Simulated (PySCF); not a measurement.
## CH7ClGeO3Si

CH7ClGeO3Si is a molecule drawn to mimic a surface site (built as: C site whose three back bonds go to OSiH3, OGeH3, OH; end group Cl), neutral, singlet. The structure, one conformer, was relaxed in the gas phase by PBE0-D3(BJ)/def2-SVP. No frequency run checks that it is a minimum.

SMILES: OC(Cl)(O[SiH3])[O][GeH3]

Coordinates in Å:
```
C1      0.007    0.612    0.491
O2     -0.497   -0.238   -0.431
Si3    -2.162   -0.462   -0.704
O4      1.311    0.843    0.315
Ge5     2.401   -0.522   -0.210
O6     -0.729    1.752    0.520
Cl7    -0.196   -0.227    2.204
H8     -2.229   -1.763   -1.420
H9     -2.888   -0.516    0.591
H10    -2.690    0.627   -1.570
H11     1.980   -1.789    0.538
H12     3.778   -0.003    0.213
H13     2.282   -0.655   -1.732
H14    -0.373    2.326    1.210
```

Shieldings: GIAO PBE0/pcSseg-1. Shifts are against computed references at the same level: C TMS (σ 184.4 ppm), H TMS (σ 31.27 ppm), Si TMS (σ 352.0 ppm). Core levels by delta-SCF with SCAN, pcX-2 on the ionised atom and pcseg-1 elsewhere, spin-free X2C (2p3/2 is the spin-free 2p value less a third of a first-order spin-orbit splitting); from the vacuum level, for chosen atoms.

Problem. Give the NMR and core-level values of the distinct atoms.

Solution. 
```
      atoms   bonded to  σ (ppm)  δ (ppm)  core level (eV)
         C1  1 Cl + 3 O     51.7    132.7        1s 296.69
         O2  1 C + 1 Si    192.3        -        1s 538.92
        Si3   1 O + 3 H    381.8    -29.9                -
         O4  1 C + 1 Ge    177.2        -        1s 538.44
        Ge5   1 O + 3 H   1415.9        -                -
         O6   1 C + 1 H    156.4        -        1s 539.76
        Cl7         1 C    539.2        -     2p3/2 204.82
  H8 H9 H10        1 Si    26.36     4.90                -
H11 H12 H13        1 Ge    26.09     5.17                -
        H14         1 O    27.72     3.55                -
```

Values are those of this one static structure, with the three H of a rotating XH3 group averaged; atoms that internal rotation interchanges would show their mean in an NMR spectrum.

Problem. Which of O2, O4, O6 holds its core electrons tightest, and by how much against the loosest?

Solution. O6 (bonded to 1 C + 1 H), by 1.32 eV over O4 (bonded to 1 C + 1 Ge).

Problem. By CAM-B3LYP/def2-SVPD (TDDFT singlets, Tamm-Dancoff triplets, ionisation by delta-SCF), where does absorption start, and what does vertical ionisation take?

Solution. The lowest singlet lies at 6.66 eV (f 0.007), the strongest of the first 6 at 7.90 eV (f 0.097), the lowest triplet at 6.04 eV; vertical ionisation takes 10.54 eV.

Shieldings and excitations lack spin-orbit coupling, which matters at and next to atoms heavier than Zn.

Run times: 3 timed runs behind this (inputs of 14 atoms) took 24 s to 4.3 min of wall time each, on one thread of Intel Xeon 6975P-C. For example: PBE0/pcSseg-1 NMR shielding, 24 s; TDDFT CAM-B3LYP/def2-SVPD, 4.3 min. This isn't a like-for-like benchmark. The hosts were shared with other jobs.
